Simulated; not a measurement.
All-electron atom: Mc in [Rn] 5f14 6d10 7s2 7p3 (a chosen configuration; the ground configuration is not known).

Method: scalar-relativistic Kohn-Sham, r2SCAN, spin-unpolarised, spherical densities, finite nucleus; meta-GGA in the generalised Kohn-Sham scheme; Fermi nuclear charge, rms radius 6.1 fm (estimated from 0.836 A^(1/3) + 0.57 fm); computed with a radial shooting solver on a logarithmic mesh with Libxc functionals.

Energy parts (eV):
| part | energy |
|---|---|
| total | -1372357.16 |
| kinetic | 1862588.74 |
| electron-nucleus | -3698526.28 |
| Hartree | 483106.60 |
| exchange-correlation | -19526.22 |

Orbitals (lengths in bohr, moments of r in powers of bohr; r(90%) holds 90 % of the orbital's charge):
orbital  occ.  eigenvalue (eV)      <r^4>  r(90%)       <r>
1s          2        -207056.6  5.219e-08  0.0179  0.009298
2s          2        -42785.18  6.219e-06  0.0621   0.03909
2p          6        -31480.20  8.056e-06  0.0662   0.04012
3s          2        -11570.02  0.0002231   0.152    0.1025
3p          6        -8560.648  0.0003486   0.170    0.1131
3d         10        -6833.333  0.0002852   0.162    0.1048
4s          2        -3365.584   0.004143   0.312    0.2185
4p          6        -2391.866   0.006991   0.356    0.2475
4d         10        -1732.921   0.008557   0.376    0.2561
4f         14        -1136.109   0.007660   0.368    0.2425
5s          2        -902.1908    0.05938   0.605    0.4306
5p          6        -578.3159     0.1108   0.707    0.5009
5d         10        -335.1948     0.1860   0.808    0.5623
6s          2        -178.8013     0.9669    1.21    0.8647
5f         14        -113.6898     0.4027   0.980    0.6557
6p          6         -87.8555      2.440    1.53     1.080
6d         10         -22.4536      9.940    2.17     1.469
7s          2         -19.0848      34.88    2.98     2.063
7p          3          -4.3034      253.5    4.92     3.260

The highest occupied level is 7p at -4.303 eV. The electron density at the nucleus is 5.382e+07 e/bohr^3 (large components only). Summed over all electrons, <r^2> = 95.65 bohr^2, which gives a Langevin (diamagnetic) susceptibility term of -75.8 x 10^-6 cm^3/mol. The density falls to 0.001 e/bohr^3 at r = 4.92 bohr.

Time and hardware: the calculation behind this took 0.14 s (wall time) on one thread (processor not recorded).
